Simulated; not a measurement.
## What each rung costs, and what it gives

Saddle point of CH7BO3, closed shell (CH₅BO₂ ([CH3][B]([OH])[OH]) + H₂O → BH₃O₃ ([OH][B]([OH])[OH]) + CH₄; bonds formed: B1–O6, C2–H5; bonds broken: B1–C2, H5–O6), PBE0-D4/def2-TZVP structure:

```json
{"atom": "B1", "x (Å)": "-0.4372", "y (Å)": "0.0363", "z (Å)": "-0.3254"}
{"atom": "C2", "x (Å)": "0.7726", "y (Å)": "-0.4647", "z (Å)": "0.9544"}
{"atom": "O3", "x (Å)": "-0.7252", "y (Å)": "-1.0121", "z (Å)": "-1.1929"}
{"atom": "O4", "x (Å)": "-1.5189", "y (Å)": "0.6540", "z (Å)": "0.3065"}
{"atom": "H5", "x (Å)": "0.8958", "y (Å)": "0.6009", "z (Å)": "0.0349"}
{"atom": "O6", "x (Å)": "0.5192", "y (Å)": "1.1411", "z (Å)": "-0.9716"}
{"atom": "H7", "x (Å)": "1.0672", "y (Å)": "0.1944", "z (Å)": "1.7783"}
{"atom": "H8", "x (Å)": "1.6306", "y (Å)": "-1.0600", "z (Å)": "0.6339"}
{"atom": "H9", "x (Å)": "0.0334", "y (Å)": "-1.1471", "z (Å)": "1.3735"}
{"atom": "H10", "x (Å)": "-0.0095", "y (Å)": "-1.2216", "z (Å)": "-1.7931"}
{"atom": "H11", "x (Å)": "-2.3453", "y (Å)": "0.2793", "z (Å)": "-0.0039"}
{"atom": "H12", "x (Å)": "0.1173", "y (Å)": "1.9997", "z (Å)": "-0.7946"}
```

Barriers are electronic and count from the start structure reached by relaxing down the imaginary mode.

Basis: as named in each row; cores frozen in the correlated methods. B3LYP uses VWN-RPA correlation. Extrapolation: Hartree–Fock as exp(−7.88 √X), correlation as X^−2.97.

Times are rough, for one single point on 8 threads of a shared host (Arm Neoverse V2).

The estimate by CCSD(T) at an estimated basis limit (MP2 extrapolated from triple and quadruple zeta, plus CCSD(T) − MP2 in triple zeta) is 186.5 kJ/mol.

| method | basis | time (s) | barrier (kJ/mol) | method less estimate |
| --- | --- | --- | --- | --- |
| HF | STO-3G | under 1 | 267.8 | 81.4 |
| PBE-D4 | STO-3G | under 1 | 118.1 | -68.4 |
| SPW92 | def2-SVP | under 1 | 84.0 | -102.5 |
| B3LYP-D4 | 6-31G | under 1 | 176.6 | -9.9 |
| PBE-D4 | def2-SVP | under 1 | 126.1 | -60.4 |
| PBE0-D4 | def2-SVP | under 1 | 143.9 | -42.6 |
| SPW92 | def2-TZVPP | under 1 | 116.5 | -70.0 |
| PBE-D4 | def2-TZVPP | 1 | 153.9 | -32.6 |
| BLYP-D4 | def2-TZVPP | 1 | 177.7 | -8.8 |
| B3LYP-D4 | def2-TZVPP | 1 | 185.6 | -0.9 |
| BHLYP-D4 | def2-TZVPP | 1 | 201.7 | 15.2 |
| PBE0-D4 | def2-TZVPP | 2 | 166.3 | -20.2 |
| CAM-B3LYP-D4 | def2-TZVPP | 2 | 184.1 | -2.3 |
| wB97M-V | def2-SVP | 2 | 148.9 | -37.6 |
| r2SCAN-D4 | def2-TZVPP | 2 | 159.8 | -26.7 |
| r2SCAN0-D4 | def2-TZVPP | 2 | 169.1 | -17.4 |
| B2PLYP | def2-TZVPP | 3 | 187.2 | 0.8 |
| PBE-QIDH | def2-TZVPP | 3 | 173.8 | -12.7 |
| RPA on PBE | def2-TZVPP | 3 | 181.0 | -5.5 |
| CCSD(T) | def2-SVP | 3 | 178.7 | -7.8 |
| wB97X-V | def2-TZVPP | 4 | 178.2 | -8.3 |
| wB97M-V | def2-TZVPP | 4 | 175.2 | -11.3 |
| B97M-V | def2-TZVPP | 4 | 181.2 | -5.3 |
| MP2 | def2-QZVPP | 12 | 176.6 | -9.9 |
| CCSD(T) | def2-TZVPP | 95 | 182.0 | -4.5 |

All methods are single points on the PBE0-D4 structures.

T1 diagnostic: at most 0.012.

The step is the kind of ligand exchange by which a precursor binds to a hydroxyl group, or is hydrolysed, in atomic layer deposition of oxides.

Labels in which every atom is bracketed show which atoms are joined, not bond orders.
